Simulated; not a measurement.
Species: Po4+. Configuration: [Hg]. Method: scalar-relativistic Kohn-Sham, PBEsol, spin-unpolarised, spherical densities, finite nucleus; Fermi nuclear charge, rms radius 5.5628 fm; computed with a radial shooting solver on a logarithmic mesh with Libxc functionals.

Unscreened Slater integrals over Kohn-Sham orbitals (eV).

F0(6s,6s): 13.020
F0(6s,5d): 15.228
G2(6s,5d): 3.1366
F0(6s,5p): 15.835
G1(6s,5p): 1.3513
F0(6s,5s): 16.102
G0(6s,5s): 0.78820
F0(5d,5d): 21.205
F2(5d,5d): 11.188
F4(5d,5d): 7.5251
F0(5d,5p): 23.391
F2(5d,5p): 11.984
G1(5d,5p): 14.717
G3(5d,5p): 9.2016
F0(5d,5s): 24.369
G2(5d,5s): 9.9971
F0(5p,5p): 26.595
F2(5p,5p): 14.360
F0(5p,5s): 28.182
G1(5p,5s): 18.789
F0(5s,5s): 30.201

Run time: the run behind this took 0.18 s (wall time) on one thread of Arm Neoverse N1. The host was shared with other jobs, which can slow a run.
